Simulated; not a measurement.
Reactions of BH8NSi2, SMILES `B[SiH2]N[SiH3]`.

Computed with an electronic-structure code on PBE0-D4/def2-TZVP structures; ΔE is electronic, products minus reactants. CCSD(T)/CBS is the MP2 limit (def2-TZVPP, def2-QZVPP) plus CCSD(T) − MP2 in def2-TZVPP, frozen cores. This one scheme is used for every species. Functionals use def2-TZVPP. For Br outer-core shells are correlated without core-valence functions, which leaves a few kJ/mol of doubt a bond. Scalar relativity is left out up to krypton. One conformer a species, not always the lowest.

```json
{"reaction": "`B[SiH2]N[SiH3]` + `N[SiH3]` → `[SiH3]N[SiH3]` + `B[SiH2]N`", "CCSD/CBS(def2) (kJ/mol)": "0", "ωB97M-V (kJ/mol)": "0", "ωB97X-V (kJ/mol)": "0", "PBE-D4 (kJ/mol)": "0"}
{"reaction": "`B[SiH2]N[SiH3]` + `O[SiH3]` → `[SiH3]N[SiH2]O[SiH3]` + BH₃", "CCSD/CBS(def2) (kJ/mol)": "-152", "ωB97M-V (kJ/mol)": "-151", "ωB97X-V (kJ/mol)": "-147", "PBE-D4 (kJ/mol)": "-126"}
{"reaction": "`B[SiH2]N[SiH3]` → `B[SiH2]N` + `[SiH2]`", "CCSD/CBS(def2) (kJ/mol)": "287", "ωB97M-V (kJ/mol)": "285", "ωB97X-V (kJ/mol)": "299", "PBE-D4 (kJ/mol)": "286"}
{"reaction": "`B[SiH2]N[SiH3]` + CH₃SH → `CS[SiH3]` + `B[SiH2]N`", "CCSD/CBS(def2) (kJ/mol)": "1", "ωB97M-V (kJ/mol)": "-1", "ωB97X-V (kJ/mol)": "-1", "PBE-D4 (kJ/mol)": "-11"}
{"reaction": "`B[SiH2]N[SiH3]` + `NC(=O)S` → `BNC(=O)S` + `[SiH3]N[SiH3]`", "CCSD/CBS(def2) (kJ/mol)": "-150", "ωB97M-V (kJ/mol)": "-154", "ωB97X-V (kJ/mol)": "-149", "PBE-D4 (kJ/mol)": "-144"}
{"reaction": "`B[SiH2]N[SiH3]` + HBr → `B[SiH2]Br` + `N[SiH3]`", "CCSD/CBS(def2) (kJ/mol)": "-42", "ωB97M-V (kJ/mol)": "-41", "ωB97X-V (kJ/mol)": "-41", "PBE-D4 (kJ/mol)": "-43"}
{"reaction": "`B[SiH2]N[SiH3]` + H–F → `B[SiH2]F` + `N[SiH3]`", "CCSD/CBS(def2) (kJ/mol)": "-73", "ωB97M-V (kJ/mol)": "-76", "ωB97X-V (kJ/mol)": "-77", "PBE-D4 (kJ/mol)": "-69"}
{"reaction": "`B[SiH2]N[SiH3]` + `ClC1CO1` → `BC1CO1` + `[SiH3]N[SiH2]Cl`", "CCSD/CBS(def2) (kJ/mol)": "-204", "ωB97M-V (kJ/mol)": "-205", "ωB97X-V (kJ/mol)": "-196", "PBE-D4 (kJ/mol)": "-189"}
{"reaction": "`B[SiH2]N[SiH3]` + `N[SiH2]F` → `B[SiH2]N[SiH2]F` + `N[SiH3]`", "CCSD/CBS(def2) (kJ/mol)": "12", "ωB97M-V (kJ/mol)": "4", "ωB97X-V (kJ/mol)": "6", "PBE-D4 (kJ/mol)": "3"}
{"reaction": "`B[SiH2]N[SiH3]` + H₂ → `[SiH3]N[SiH3]` + BH₃", "CCSD/CBS(def2) (kJ/mol)": "-43", "ωB97M-V (kJ/mol)": "-41", "ωB97X-V (kJ/mol)": "-40", "PBE-D4 (kJ/mol)": "-23"}
```

Task: Give the CCSD(T)/CBS values in the same order. (An estimate is asked.)

Result: The calculation gave: 0, -150, 291, -1, -152, -41, -70, -203, 8, -38 kJ/mol.

Largest T1 diagnostic: 0.016, for `BNC(=O)S`.

Wall-clock times of runs on species here (2 to 14 atoms): PBE-D4/def2-TZVPP single point (22 runs), 0.1 to 6 s each on 2 to 4 threads, plus one NVIDIA H100 GPU for one of the runs; B97M-V/def2-TZVPP single point (21 runs), 0.15 to 12 s each on 2 to 4 threads; PBE0-D4/def2-TZVP relaxation (22 runs), 0.15 s to 4 min each on 2 to 4 threads, plus one NVIDIA H100 GPU for one of the runs; PBE0-D4/def2-TZVP vibrational analysis (21 runs), 0.15 s to 2.9 min each on 2 to 4 threads. They ran on various AMD EPYC, Arm Neoverse and Intel Xeon processors (where recorded). Some hosts and some GPUs were shared, so the times are rough. The program was a development build.
